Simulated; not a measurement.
Cost and result up the ladder for (Cl2In-mu-NHMe)3 (C₃H₁₂Cl₆In₃N₃) (27 atoms). Total charge 0; singlet. Geometry: PBE-D4/def2-SVP.

Cartesian coordinates in Å:
```
In 1.826 0.029 0.836
Cl 2.054 2.282 0.093
Cl 3.600 -1.135 1.899
N 1.340 -1.062 -1.023
C 2.264 -0.669 -2.121
In -0.800 -0.993 -1.573
Cl -0.927 -0.878 -3.940
Cl -1.635 -2.832 -0.309
N -1.760 0.827 -0.782
C -1.359 2.062 -1.510
In -1.717 1.001 1.431
Cl -1.484 3.293 1.993
Cl -3.611 -0.190 2.213
N 0.101 -0.008 2.210
C -0.144 -1.348 2.809
H 1.483 -2.062 -0.806
H 3.306 -0.972 -1.887
H 2.248 0.433 -2.237
H 1.962 -1.124 -3.087
H -2.763 0.651 -0.957
H -1.950 2.934 -1.167
H -1.492 1.934 -2.604
H -0.293 2.282 -1.305
H 0.392 0.642 2.959
H -0.478 -2.050 2.020
H -0.946 -1.301 3.572
H 0.782 -1.747 3.273
```

The program on 2 threads of AMD EPYC 7R13 on a shared host and a share (18 GiB) of an NVIDIA H100 80GB HBM3. Times are rough, and most runs start from the orbitals of an earlier one. ωB97M-V/def2-TZVP serves as the yardstick here, not as an exact answer. Differences are given only for rows in sets of like size (and for xTB, whose basis is part of the method), since another set adds its own error. Binding counts from free atoms at the same level (In doublet, Cl doublet, N quartet, C triplet, H doublet; other spins of the atoms weren't run), without zero-point energy or a counterpoise term.

In the def2 sets In takes a core potential, while STO-3G treats all electrons; there is no spin–orbit coupling. Correlated methods freeze 48 core orbitals; core or outer-core shells of In are correlated, in sets that lack core-valence functions. The rows differ in basis, and correlated rows in double-zeta sets carry the largest basis error. Single mean-field runs in def2-TZVP are fitted with def2-universal-jkfit.

Correlated methods converge slowly with the basis, most of all in double-zeta sets.

```json
{"level": "HF/STO-3G", "functions": "177", "wall time": "3.5 s"}
{"level": "PBE-D4/def2-SVP", "functions": "330", "wall time": "4.6 s"}
{"level": "LDA (SPW92)/def2-TZVP", "functions": "630", "wall time": "5 s"}
{"level": "PBE-D4/def2-TZVP", "functions": "630", "wall time": "5.5 s"}
{"level": "MP2/def2-SVP", "functions": "330", "wall time": "5.5 s"}
{"level": "PBE0-D4/def2-SVP", "functions": "330", "wall time": "6 s"}
{"level": "r2SCAN-D4/def2-TZVP", "functions": "630", "wall time": "7 s"}
{"level": "CAM-B3LYP-D4/def2-TZVP", "functions": "630", "wall time": "9 s"}
{"level": "PBE0-D4/def2-TZVP (with forces)", "functions": "630", "wall time": "9.5 s"}
{"level": "ωB97M-V/def2-TZVP (with forces)", "functions": "630", "wall time": "16 s"}
```

**Question.** Estimate what each level gives for the binding energy per atom (eV).

**Answer.** 
```csv
level,binding energy per atom (eV),difference from ωB97M-V/def2-TZVP (eV)
HF/STO-3G,3.49,–
PBE-D4/def2-SVP,3.57,–
LDA (SPW92)/def2-TZVP,3.99,0.49
PBE-D4/def2-TZVP,3.54,0.04
MP2/def2-SVP,3.36,–
PBE0-D4/def2-SVP,3.51,–
r2SCAN-D4/def2-TZVP,3.48,-0.01
CAM-B3LYP-D4/def2-TZVP,3.47,-0.02
PBE0-D4/def2-TZVP (with forces),3.48,-0.01
ωB97M-V/def2-TZVP (with forces),3.50,0.00
```
